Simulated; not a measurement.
The numbers below are computed, except where a source is named.
Db3+, 102 electrons, occupied as [Rn] 5f14 6d2.

Level of theory: Dirac Kohn-Sham, revPBE, spin-unpolarised, spherical densities, finite nucleus; open shells fill j = l - 1/2 first; Fermi nuclear charge, rms radius 5.96 fm (estimated from 0.836 A^(1/3) + 0.57 fm) (a radial shooting solver on a logarithmic mesh with Libxc functionals).

Energy parts (eV):
part                       energy
total                 -1080788.45
kinetic                1445547.44
electron-nucleus      -2900752.46
Hartree                 391211.93
exchange-correlation    -16795.37

Orbitals (lengths in bohr, moments of r in powers of bohr; <r^-3> diverges for s and p1/2):
orbital  occ.  eigenvalue (eV)  <r^-3>
1s1/2       2        -161104.9       -
2s1/2       2        -31762.97       -
2p1/2       2        -30840.96       -
2p3/2       4        -23269.79   57770
3s1/2       2        -8364.139       -
3p1/2       2        -7925.195       -
3p3/2       4        -6121.883   15210
3d3/2       4        -5434.326    2743
3d5/2       6        -5102.419    1929
4s1/2       2        -2311.863       -
4p1/2       2        -2102.729       -
4p3/2       4        -1602.631    4316
4d3/2       4        -1274.984   751.3
4d5/2       6        -1189.075   511.0
4f5/2       6        -757.5915   135.6
4f7/2       8        -733.0590   124.3
5s1/2       2        -573.5654       -
5p1/2       2        -484.0930       -
5p3/2       4        -349.0434    1157
5d3/2       4        -218.4686   176.3
5d5/2       6        -198.7876   117.2
5f5/2       6         -51.4345   19.34
5f7/2       8         -48.0942   17.22
6s1/2       2        -109.6204       -
6p1/2       2         -81.1458       -
6p3/2       4         -58.2380   181.8
6d3/2       2         -27.8647   15.16
6d5/2       0         -26.2251   9.629
7s1/2       0         -28.0318       -
7p1/2       0         -21.7433       -
7p3/2       0         -18.4693   28.23

The highest occupied level is 6d3/2 at -27.865 eV. The configuration is held as typed, so some empty levels lie below it. The electron density at the nucleus is 1.879e+07 e/bohr^3. Summed over all electrons, <r^2> = 49.95 bohr^2, which gives a Langevin (diamagnetic) susceptibility term of -39.6 x 10^-6 cm^3/mol. For comparison, the ionisation energy in NIST's Atomic Spectra Database is 33 eV (theoretical). In exact Kohn-Sham theory the highest level is minus the ionisation energy, but local and semilocal functionals leave it too shallow, through self-interaction and a potential that decays too fast; potentials with the right tail come closer.

Beside tabulated values, note that spin-unpolarised runs miss the spin-polarisation part of the exchange energy of open shells.

The run behind this took 0.18 s of wall time on one thread (processor not recorded).
